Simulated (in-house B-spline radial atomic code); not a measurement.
How numerical settings move a run on neutral nobelium, [Rn] 5f14 7s2. Computed with a B-spline radial code for spherical atoms: Dirac-Kohn-Sham BLYP, spherical fractional occupations, Fermi nucleus of rms radius 5.89892 fm.

Command:
```bash
python run_scf.py task.json out
```
Settings of the sound reference run:
```
Z                102
electrons        102
configuration    [Rn] 5f14 7s2
hamiltonian      dirac
method           b88,lyp
spin_polarised   False
nucleus          fermi
rms_radius       5.898924
mass_number      259
atomic_mass      259.101
speed_of_light   137.036
knot_spacing     0.22
spline_order     8
gauss_points     12
box_radius       50
max_iterations   70
damping          0.5
damped_steps     3
diis_vectors     10
tolerance        1e-08
start            Thomas-Fermi
```

Cost of the run: 3.2 s on 1 thread of Arm Neoverse N1, on a shared host.

It converges in 13 iterations to -36761.203528 hartree, with 7s1/2 at -4.06882 eV. The other runs change the listed settings, some to values that make no sense; their results aren't properties of the atom or ion. Radii are in bohr (the nuclear one in fm), a minus after a letter asks for a j subshell, and «unchanged» means within 1e-8 hartree. The run stops when the residual is below 10 × tolerance × max(1, Z/10), or a noise floor if that is larger, and the energy moves by less than 1e-8 × √|E| hartree; so very loose and very tight tolerances often act alike.

```tsv
changed settings	outcome
knot_spacing = 0.15	converged in 13 iterations, energy -1.47e-05 hartree from the reference, 7s1/2 level +7.8e-07 eV
spline_order = 6	converged in 13 iterations, energy +5.39e-05 hartree from the reference, 7s1/2 level +2.0e-06 eV
knot_spacing = 0.4	converged in 13 iterations, energy +5.58e-02 hartree from the reference, 7s1/2 level +3.0e-05 eV
electrons = 103, configuration = [Rn] 5f14 7s2 8p-1, max_iterations = 75	not converged after 75 iterations, last residual 1.2e-03
spline_order = 4	converged in 13 iterations, energy +3.77e-02 hartree from the reference, 7s1/2 level +3.6e-04 eV
spline_order = 3	converged in 13 iterations, energy +1.64e+00 hartree from the reference, 7s1/2 level +1.0e-02 eV
knot_spacing = 1	converged in 9 iterations, energy +1.31e+03 hartree from the reference, 7s1/2 level -3.9e-01 eV (the program warns: 5s1/2 reaches the box edge; 5p1/2 reaches the box edge)
start = bare nucleus	converged in 15 iterations, energy unchanged, 7s1/2 level +5.6e-06 eV
knot_spacing = 0.75	converged in 10 iterations, energy +1.01e+02 hartree from the reference, 7s1/2 level +3.1e-01 eV
method = hf, speed_of_light = 91.82782	converged in 15 iterations to -36262.8106 hartree, a different physical problem
knot_spacing = 1.4	converged in 9 iterations, energy +1.84e+03 hartree from the reference, 7s1/2 level -1.3e+00 eV (the program warns: 4s1/2 reaches the box edge; 4p1/2 reaches the box edge)
knot_spacing = 0.3	converged in 13 iterations, energy +2.78e-04 hartree from the reference, 7s1/2 level +9.1e-06 eV
knot_spacing = 0.55	converged in 13 iterations, energy +9.16e+00 hartree from the reference, 7s1/2 level +5.1e-02 eV
spline_order = 10, first_knot = 0.00098, max_iterations = 75	converged in 13 iterations, energy -1.60e+00 hartree from the reference, 7s1/2 level -4.4e-04 eV
knot_spacing = 0.1	converged in 12 iterations, energy -1.39e-05 hartree from the reference, 7s1/2 level -5.3e-05 eV
max_iterations = 100, damped_steps = 30, tolerance = 1e-06	converged in 25 iterations, energy +4.29e-07 hartree from the reference, 7s1/2 level +1.4e-03 eV
```

Q: What happens with spline_order = 10?

A: Converged in 13 iterations, energy -2.03e-06 hartree from the reference, 7s1/2 level +3.2e-07 eV.

Q: What happens with spline_order = 7?

A: Converged in 13 iterations, energy -1.11e-05 hartree from the reference, 7s1/2 level +3.2e-07 eV.

Q: What happens with max_iterations = 60, damped_steps = 8, diis_vectors = 2, start = bare nucleus?

A: Converged in 23 iterations, energy unchanged, 7s1/2 level -3.3e-06 eV.

Q: What happens with electrons = 103, configuration = [Rn] 5f14 7s2 8s-1, max_iterations = 60?

A: Stopped with error: j subshells need the Dirac Hamiltonian and l > 0.
